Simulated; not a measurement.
All-electron atom: Bk III in [Rn] 5f9 (the NIST ground configuration).

All-electron calculation, scalar-relativistic Kohn-Sham, PBE, spin-unpolarised, spherical densities, finite nucleus; Fermi nuclear charge, rms radius 5.82 fm (estimated from 0.836 A^(1/3) + 0.57 fm). Program: a radial shooting solver on a logarithmic mesh with Libxc functionals.

Energy parts (hartree):
part                       energy
total                 -32047.4327
kinetic                38539.9957
electron-nucleus      -81861.1871
Hartree                11793.2735
exchange-correlation    -519.5148

Orbitals (lengths in bohr, moments of r in powers of bohr; <r^-3> diverges for s and p1/2; r(max) is where P^2 peaks; r(90%) holds 90 % of the orbital's charge):
1s: occ. 2; eigenvalue (hartree) -4853.568; <r^4> 1.471e-07; r(max) 0.007360; r(90%) 0.0235
2s: occ. 2; eigenvalue (hartree) -926.8555; <r^4> 0.00001960; r(max) 0.04444; r(90%) 0.0828
2p: occ. 6; eigenvalue (hartree) -755.3684; <r^4> 0.00001887; r(max) 0.03857; <r^-3> 59690; r(90%) 0.0819
3s: occ. 2; eigenvalue (hartree) -238.3334; <r^4> 0.0006891; r(max) 0.1262; r(90%) 0.201
3p: occ. 6; eigenvalue (hartree) -191.3032; <r^4> 0.0008568; r(max) 0.1303; <r^-3> 14790; r(90%) 0.212
3d: occ. 10; eigenvalue (hartree) -153.6835; <r^4> 0.0006666; r(max) 0.1068; <r^-3> 1561; r(90%) 0.200
4s: occ. 2; eigenvalue (hartree) -62.92808; <r^4> 0.01354; r(max) 0.2803; r(90%) 0.420
4p: occ. 6; eigenvalue (hartree) -47.59292; <r^4> 0.01931; r(max) 0.3021; <r^-3> 3998; r(90%) 0.460
4d: occ. 10; eigenvalue (hartree) -33.27604; <r^4> 0.02388; r(max) 0.3047; <r^-3> 389.0; r(90%) 0.487
4f: occ. 14; eigenvalue (hartree) -18.52350; <r^4> 0.02526; r(max) 0.2619; <r^-3> 88.88; r(90%) 0.495
5s: occ. 2; eigenvalue (hartree) -14.65125; <r^4> 0.2281; r(max) 0.5743; r(90%) 0.847
5p: occ. 6; eigenvalue (hartree) -9.78917; <r^4> 0.3825; r(max) 0.6408; <r^-3> 1003; r(90%) 0.965
5d: occ. 10; eigenvalue (hartree) -4.97672; <r^4> 0.7551; r(max) 0.7174; <r^-3> 81.09; r(90%) 1.15
5f: occ. 9; eigenvalue (hartree) -0.64751; <r^4> 7.880; r(max) 0.8969; <r^-3> 8.858; r(90%) 1.99
6s: occ. 2; eigenvalue (hartree) -2.51422; <r^4> 5.633; r(max) 1.213; r(90%) 1.89
6p: occ. 6; eigenvalue (hartree) -1.39022; <r^4> 14.95; r(max) 1.471; <r^-3> 150.4; r(90%) 2.42
6d: occ. 0; eigenvalue (hartree) -0.48304; <r^4> 119.7; r(max) 2.176; <r^-3> 5.125; r(90%) 4.11
7s: occ. 0; eigenvalue (hartree) -0.55707; <r^4> 223.3; r(max) 3.015; r(90%) 4.77

The highest occupied level is 5f at -17.620 eV. The density falls to 0.001 e/bohr^3 at r = 3.61 bohr. Summed over all electrons, <r^2> = 54.77 bohr^2, which gives a Langevin (diamagnetic) susceptibility term of -43.4 x 10^-6 cm^3/mol. The electron density at the nucleus is 1.055e+07 e/bohr^3 (large components only). For comparison, the ionisation energy in NIST's Atomic Spectra Database is 21.6 eV (semi-empirical). In exact Kohn-Sham theory the highest level is minus the ionisation energy, but local and semilocal functionals leave it too shallow, through self-interaction and a potential that decays too fast; potentials with the right tail come closer.

Beside tabulated values, note that spin-unpolarised runs miss the spin-polarisation part of the exchange energy of open shells, and scalar-relativistic runs lack spin-orbit coupling.

The calculation behind this took 0.2 s (wall time) on one thread (processor not recorded).
